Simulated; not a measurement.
Results of a calculation; reference values are marked as such.
Species: Mt. Configuration: [Rn] 5f14 6d7 7s2 (a chosen configuration; the ground configuration is not known). Level of theory: scalar-relativistic Kohn-Sham, exchange-only PBE, spin-polarised, spherical densities, point nucleus; open shells are filled with parallel spins first (spin-orbit coupling, left out, can overturn this in heavy ions) (a radial shooting solver on a logarithmic mesh with Libxc functionals).

Unscreened Slater integrals over Kohn-Sham orbitals (eV). They are taken over the spin-up orbitals.

| integral | value |
|---|---|
| F0(6d,6d) | 12.484 |
| F2(6d,6d) | 6.4723 |
| F4(6d,6d) | 4.2701 |
| F0(6d,7s) | 10.323 |
| G2(6d,7s) | 3.8319 |
| F0(6d,5f) | 15.958 |
| F2(6d,5f) | 4.4788 |
| F4(6d,5f) | 2.1873 |
| G1(6d,5f) | 1.5914 |
| G3(6d,5f) | 1.3840 |
| G5(6d,5f) | 1.1024 |
| F0(7s,7s) | 9.2045 |
| F0(7s,5f) | 11.850 |
| G3(7s,5f) | 0.48101 |
| F0(5f,5f) | 31.630 |
| F2(5f,5f) | 16.051 |
| F4(5f,5f) | 10.665 |
| F6(5f,5f) | 7.9097 |

Derived for the open shells (J is the average intra-shell exchange parameter used in DFT+U). 6d: Racah B = F2/49 - 5 F4/441 = 0.08367 eV, C = 35 F4/441 = 0.3389 eV, C/B = 4.05, F4/F2 = 0.660, J = (F2 + F4)/14 = 0.7673 eV.

Timing: the run behind this took 0.47 s (wall time) on one thread (processor not recorded).
